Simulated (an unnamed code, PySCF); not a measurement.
Energy difference R1 → P1 + P2, each structure at its B3LYP-D3(BJ)/def2-SVP stationary point, reached from a drawn start (curvature not checked).
R1: H12Si5 (SMILES [SiH3][Si]([SiH3])([SiH3])[SiH3]), charge 0, multiplicity 1.
P1: H8Si4 (SMILES [SiH2]=[Si]([SiH3])[SiH3]), charge 0, multiplicity 1.
P2: SiH4 (SMILES [SiH4]), charge 0, multiplicity 1.

P less R. No zero-point or thermal terms.

Correlated levels freeze the cores. CBS(a, b) extrapolates the correlation energy as X⁻³ and adds the Hartree–Fock energy of set b.

Programs: unnamed code (Gaussian basis) for Hartree–Fock, density functionals and correlated methods; PySCF for the D3/D4 terms. Each number belongs to the level named beside it.

PBE/def2-TZVPP gives 43.60 kcal/mol for the reaction energy.

Task: How do the other levels lie against it? Give each less PBE: PBE-D3(BJ)/def2-TZVPP, r2SCAN/def2-TZVPP, B3LYP/def2-TZVPP, wB97M-V/def2-TZVPP, MP2/CBS(cc-pV(T+d)Z, cc-pV(Q+d)Z), MP2/CBS(cc-pV(T+d)Z, cc-pV(Q+d)Z) + ΔCCSD(T)/cc-pV(T+d)Z.

Result: PBE-D3(BJ)/def2-TZVPP 2.65; r2SCAN/def2-TZVPP 2.83; B3LYP/def2-TZVPP -2.71; wB97M-V/def2-TZVPP 3.99; MP2/CBS(cc-pV(T+d)Z, cc-pV(Q+d)Z) 3.70; MP2/CBS(cc-pV(T+d)Z, cc-pV(Q+d)Z) + ΔCCSD(T)/cc-pV(T+d)Z 2.20 kcal/mol. 5 of 6 lie above PBE; the widest gap is to wB97M-V/def2-TZVPP.

The unnamed code is a first-principles code.
